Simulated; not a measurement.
Reactions of `CCBO[SiH3]`.

Gas-phase electronic energies from the program, PBE0-D4/def2-TZVP geometries. CBS: MP2 limit from def2 TZ/QZ plus the TZ coupled-cluster correction, frozen cores. This one scheme is used for every species. Functionals use def2-TZVPP. def2 core potentials past Kr. For Br, Hf, Se outer-core shells are correlated without core-valence functions, which leaves a few kJ/mol of doubt a bond. Scalar relativity is left out up to krypton. Each species was taken in one conformer, which may not be the lowest.

```
                                                                              reaction  PBE-D4 (kJ/mol)  ωB97X-V (kJ/mol)
                              `CCBO[SiH3]` + `CC[SiH2]N` → `CC[SiH](N)[SiH3]` + `CCBO`               60                85
                                     `CCBO[SiH3]` + `CC(C)S` → `CCSC(C)C` + `BO[SiH3]`               49                48
                                          `CCBO[SiH3]` + H₂Se → `CCB[SeH]` + `O[SiH3]`               43                55
                                   `CCBO[SiH3]` + `N[SiH3]` → `CCBN[SiH3]` + `O[SiH3]`                2                 8
                                                     `CCBO[SiH3]` → `BO[SiH3]` + `C=C`              160               161
                                           `CCBO[SiH3]` + `OCS` → `OCS[SiH3]` + `CCBO`                4                24
               `CCBO[SiH3]` + `O[SiH2][NH][AlH2]` → `[AlH2][NH][SiH2]O[SiH3]` + `CCBO`              -21               -21
                                           `CCBO[SiH3]` + `OCF` → `FCOBO[SiH3]` + `CC`             -129              -135
               `CCBO[SiH3]` + `O[SiH](Br)O[SiH3]` → `[SiH3]O[SiH](Br)O[SiH3]` + `CCBO`              -20               -20
`CCBO[SiH3]` + `C[O][Hf]([NH2])([OH])[OH]` → `C[O][Hf]([NH2])([OH])[O][SiH3]` + `CCBO`              -34               -33
```

Q: Give the CCSD(T)/CBS values in the same order. (Estimate.)

A: The calculation gave: 87, 47, 48, 5, 149, 23, -21, -135, -21, -34 kJ/mol.

Largest T1 diagnostic: 0.015, for `C[O][Hf]([NH2])([OH])[OH]`.

Wall times of runs on species here (3 to 18 atoms): PBE-D4/def2-TZVPP single point (24 runs), 0.65 to 9 s each on 2 to 4 threads, plus one NVIDIA H100 GPU for 5 of the runs; PBE0-D4/def2-TZVP vibrational analysis (20 runs), 4.5 s to 4 min each on 2 to 4 threads, plus one NVIDIA H100 GPU for 3 of the runs. They ran on various AMD EPYC, Arm Neoverse and Intel Xeon processors (where recorded). Some hosts and some GPUs were shared, so the times are rough. The program was a development build.
